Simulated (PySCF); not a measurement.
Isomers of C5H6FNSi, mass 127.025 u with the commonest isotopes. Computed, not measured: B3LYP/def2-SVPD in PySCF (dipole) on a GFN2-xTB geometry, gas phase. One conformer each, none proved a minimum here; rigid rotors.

Problem. Order these by radius of gyration √(Σ m r²/M), smallest first.
A. `[CH3:1][C@@H:2]([F:3])[SiH2:4][C:5]#[C:6][C:7]#[N:8]` with C1–C2–Si4–C5 69°
B. `[CH2:1]=[C:2](/[CH:3]=[CH:4]\[C:5]#[N:6])[SiH2:7][F:8]` with C1–C2–C3–C4 180°, C1–C2–Si7–F8 0°
C. `[CH2:1]=[CH:2]/[C:3](=[CH:4]\[C:5]#[N:6])[SiH2:7][F:8]` with C1–C2–C3–C4 180°, C2–C3–Si7–F8 180°

Solution. B (2.132 Å), C (2.258 Å), A (2.670 Å).

Problem. Order these by rotational constant A, smallest first.
A. `[CH2:1]=[C:2](/[CH:3]=[CH:4]\[C:5]#[N:6])[SiH2:7][F:8]` with C1–C2–C3–C4 180°, C1–C2–Si7–F8 0°
B. `[CH3:1][C@@H:2]([F:3])[SiH2:4][C:5]#[C:6][C:7]#[N:8]` with C1–C2–Si4–C5 69°
C. `[CH2:1]=[CH:2]/[C:3](=[CH:4]\[C:5]#[N:6])[SiH2:7][F:8]` with C1–C2–C3–C4 180°, C2–C3–Si7–F8 180°

Solution. C (2298 MHz), A (2548 MHz), B (4343 MHz).

Problem. Order these by rotational constant C, smallest first.
A. `[CH3:1][C@@H:2]([F:3])[SiH2:4][C:5]#[C:6][C:7]#[N:8]` with C1–C2–Si4–C5 69°
B. `[CH2:1]=[C:2](/[CH:3]=[CH:4]\[C:5]#[N:6])[SiH2:7][F:8]` with C1–C2–C3–C4 180°, C1–C2–Si7–F8 0°
C. `[CH2:1]=[CH:2]/[C:3](=[CH:4]\[C:5]#[N:6])[SiH2:7][F:8]` with C1–C2–C3–C4 180°, C2–C3–Si7–F8 180°

Solution. A (571.6 MHz), C (784.4 MHz), B (880.3 MHz).

```json
{"SMILES": "C=C(/C=C\\C#N)[SiH2]F", "point group": "Cs", "Ia (u·Å²)": "198.37", "Ib (u·Å²)": "382.00", "Ic (u·Å²)": "574.12", "κ": "-0.47", "μa (D)": "0.00", "μb (D)": "4.32", "μc (D)": "0.01"}
{"SMILES": "C[C@@H](F)[SiH2]C#CC#N", "point group": "C1", "Ia (u·Å²)": "116.35", "Ib (u·Å²)": "810.00", "Ic (u·Å²)": "884.14", "κ": "-0.97", "μa (D)": "2.56", "μb (D)": "0.31", "μc (D)": "0.62"}
{"SMILES": "C=C/C(=C\\C#N)[SiH2]F", "point group": "Cs", "Ia (u·Å²)": "219.91", "Ib (u·Å²)": "430.54", "Ic (u·Å²)": "644.32", "κ": "-0.49", "μa (D)": "3.31", "μb (D)": "2.50", "μc (D)": "0.00"}
```

Cost: 3 timed runs behind this (TDDFT B3LYP/def2-SVPD; inputs of 14 atoms) needed 60 to 81 s of wall time each, on one thread of Arm Neoverse N1. The hosts were shared with other jobs, which can slow a run.
